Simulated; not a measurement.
Reactions of C₃H₁₁BSi, SMILES `CB[SiH2]CC`.

Calculated with an electronic-structure code (gas phase, PBE0-D4/def2-TZVP geometries, no zero-point term in ΔE). CCSD(T)/CBS adds triple-zeta CCSD(T) − MP2 to the extrapolated MP2 energy (def2 sets, frozen cores). This one scheme is used for every species. DFT in def2-TZVPP. B3LYP here is the variant with VWN-RPA as its local correlation; programs differ in this. Triplets are unrestricted, without spin–orbit coupling. Elements past krypton have def2 core potentials. For I, Se, Te outer-core shells are correlated without core-valence functions, which leaves a few kJ/mol of doubt a bond. Scalar relativity is left out up to krypton. Each species was taken in one conformer, which may not be the lowest.

```csv
reaction,ωB97X-V (kJ/mol),B3LYP-D4 (kJ/mol),MP2/CBS(def2) (kJ/mol),PBE0-D4 (kJ/mol),CCSD(T)/CBS(def2) (kJ/mol)
`CB[SiH2]CC` → `CCB(C)[SiH3]`,-13,-14,-13,-15,-13
`CB[SiH2]CC` + HI → `CC[SiH2]I` + `BC`,-110,-109,-132,-108,-116
`CB[SiH2]CC` + PH₃ → `CC[SiH2]P` + `BC`,-41,-41,-50,-42,-43
`CB[SiH2]CC` + H₂S → `CB[SiH2]S` + ethane,-72,-74,-76,-75,-72
`CB[SiH2]CC` + `O[SiH](O)F` → `CBO[SiH](O)F` + `CC[SiH3]`,-162,-167,-165,-155,-162
`CB[SiH2]CC` + H₂Te → `CB[TeH]` + `CC[SiH3]`,-94,-98,-116,-97,-104
`CB[SiH2]CC` → `CB[SiH3]` + ethylene,144,127,147,152,134
`CB[SiH2]CC` + `[SiH3]SS` → `CCSS[SiH3]` + `CB[SiH3]`,16,13,12,14,15
`CB[SiH2]CC` → `CB[SiH2]C` + `[CH2]` (triplet),435,417,438,422,425
`CB[SiH2]CC` + `OC=[Se]` → `CBOC=[Se]` + `CC[SiH3]`,-147,-152,-156,-139,-151
```

Largest T1 diagnostic: 0.017, for `CBOC=[Se]`.

Wall times of runs on species here (2 to 16 atoms): PBE0-D4/def2-TZVPP single point (23 runs), 0.25 to 12 s each; wB97X-V/def2-TZVPP single point (23 runs), 0.45 to 22 s each; PBE0-D4/def2-TZVP relaxation (23 runs), 0.6 s to 2.1 min each; PBE0-D4/def2-TZVP vibrational analysis (17 runs), 1.5 s to 9.5 min each. They ran on 2 to 4 threads of various AMD EPYC, Arm Neoverse and Intel Xeon processors (where recorded). Some hosts were shared, and the program was a development build.
